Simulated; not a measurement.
Reactions of `[BH2][Ga]([BH2])[F]`.

Program: an electronic-structure code. Geometries: PBE0-D4/def2-TZVP. ΔE: electronic, gas phase. CBS: MP2 limit from def2 TZ/QZ plus the TZ coupled-cluster correction, frozen cores. This one scheme is used for every species. DFT in def2-TZVPP. For Ga, Se outer-core shells are correlated without core-valence functions, which leaves a few kJ/mol of doubt a bond. Scalar relativity is left out up to krypton. Each species was taken in one conformer, which may not be the lowest. Close contacts that the SMILES don't draw, and that count in the energies: Cl···B 2.13 Å in `BC(C)Cl`.

| reaction | CCSD(T)/CBS(def2) (kcal/mol) |
| --- | --- |
| `[BH2][Ga]([BH2])[F]` + `CCN` → `BNCC` + `[BH2][GaH][F]` | -40.9 |
| `[BH2][Ga]([BH2])[F]` + `NC(=O)S` → `BNC(=O)S` + `[BH2][GaH][F]` | -33.6 |
| `[BH2][Ga]([BH2])[F]` + `[BH2][AlH][OH]` → `B[O][AlH][BH2]` + `[BH2][GaH][F]` | -36.9 |
| `[BH2][Ga]([BH2])[F]` + `BNC` → `BN(B)C` + `[BH2][GaH][F]` | ? |
| `[BH2][Ga]([BH2])[F]` + `CC[SeH]` → `BC(C)[SeH]` + `[BH2][GaH][F]` | -3.2 |
| `[BH2][Ga]([BH2])[F]` + `CC(O)Cl` → `[BH2][Ga]([OH])[F]` + `BC(C)Cl` | ? |
| `[BH2][Ga]([BH2])[F]` + `NBO` → `BBN` + `[BH2][Ga]([OH])[F]` | 11.8 |

(1) Fill in the missing values. (Estimate.)

Largest T1 diagnostic: 0.016, for `BNC(=O)S`.

Results:

(1) The calculation gave: `[BH2][Ga]([BH2])[F]` + `BNC` → `BN(B)C` + `[BH2][GaH][F]`: -26.6 kcal/mol; `[BH2][Ga]([BH2])[F]` + `CC(O)Cl` → `[BH2][Ga]([OH])[F]` + `BC(C)Cl`: -39.9 kcal/mol.

Wall-clock times of runs on species here (6 to 12 atoms): PBE0-D4/def2-TZVPP single point (17 runs), 0.85 to 6 s each; PBE0-D4/def2-TZVP vibrational analysis (16 runs), 28 s to 4.3 min each. They ran on 2 to 4 threads of various AMD EPYC, Arm Neoverse and Intel Xeon processors (where recorded). Some hosts were shared with other jobs. The program was a development build.
